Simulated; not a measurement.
K+, configuration [He] 2s2 2p5.75 3s2 3p6 3d0.25 (fractional occupations, a model configuration). Calculated with a radial shooting solver on a logarithmic mesh with Libxc functionals: scalar-relativistic Kohn-Sham, PBEsol, spin-polarised, spherical densities, finite nucleus; open shells are filled with parallel spins first; Fermi nuclear charge, rms radius 3.4349 fm.

Local quantities along the radius. ELF = 1/(1 + alpha^2) is the electron localisation function; alpha = (tau - tau_W)/tau_unif compares the Pauli kinetic energy density with that of the uniform gas (summed over spins); -r V(r) is the screened charge that the Kohn-Sham potential of spin up presents (atomic units); r v_xc is r times the local exchange-correlation potential of spin up (hartree bohr); s = |grad rho|/(2 (3 pi^2)^(1/3) rho^(4/3)) is the reduced gradient. tau is taken from the large components.

r (bohr),ELF,alpha,-r V(r),r v_xc,s
0.00303,1.000,0.01232,18.84,-0.06864,0.4416
0.003946,1.000,0.01270,18.79,-0.08229,0.4325
0.005138,1.000,0.01333,18.72,-0.09976,0.4280
0.00669,1.000,0.01431,18.62,-0.1218,0.4280
0.008711,1.000,0.01580,18.50,-0.1493,0.4323
0.01134,1.000,0.01804,18.35,-0.1829,0.4415
0.01489,1.000,0.02165,18.14,-0.2245,0.4571
0.01939,0.999,0.02736,17.88,-0.2716,0.4797
0.02525,0.999,0.03720,17.54,-0.3242,0.5120
0.03287,0.997,0.05553,17.12,-0.3798,0.5574
0.0428,0.991,0.09328,16.60,-0.4335,0.6202
0.05618,0.967,0.1844,15.95,-0.4796,0.7060
0.07316,0.855,0.4120,15.20,-0.5077,0.7982
0.09526,0.520,0.9611,14.31,-0.5175,0.8320
0.124,0.261,1.685,13.28,-0.5242,0.6612
0.1615,0.319,1.461,12.17,-0.5941,0.3732
0.2103,0.622,0.7789,10.97,-0.7243,0.3036
0.2761,0.822,0.4649,9.647,-0.8318,0.4263
0.3595,0.843,0.4321,8.349,-0.8595,0.6453
0.4681,0.597,0.8208,7.073,-0.7833,0.9488
0.6095,0.125,2.648,5.806,-0.6470,0.9096
0.7936,0.260,1.687,4.755,-0.7521,0.2620
1.033,0.798,0.5023,3.771,-0.9052,0.3312
1.356,0.876,0.3755,2.885,-0.9644,0.6247
1.766,0.795,0.5075,2.244,-0.8782,1.038
2.3,0.476,1.048,1.794,-0.6750,1.779
2.995,0.070,3.650,1.515,-0.4768,3.124
3.9,0.006,13.41,1.387,-0.3727,4.482
5.078,0.003,19.88,1.295,-0.2903,4.807
6.665,0.001,30.31,1.255,-0.2538,7.308
8.679,0.000,69.00,1.201,-0.2012,14.82
11.3,0.000,255.9,1.112,-0.1120,38.49

On this mesh the ELF has minima near r = 0.14, 0.70 bohr, which separate the shells, and maxima near 0.31 (0.85), 1.4 (0.88).

The run behind this took 0.16 s of wall time on one thread of Arm Neoverse N1. The host was shared with other jobs, which can slow a run.
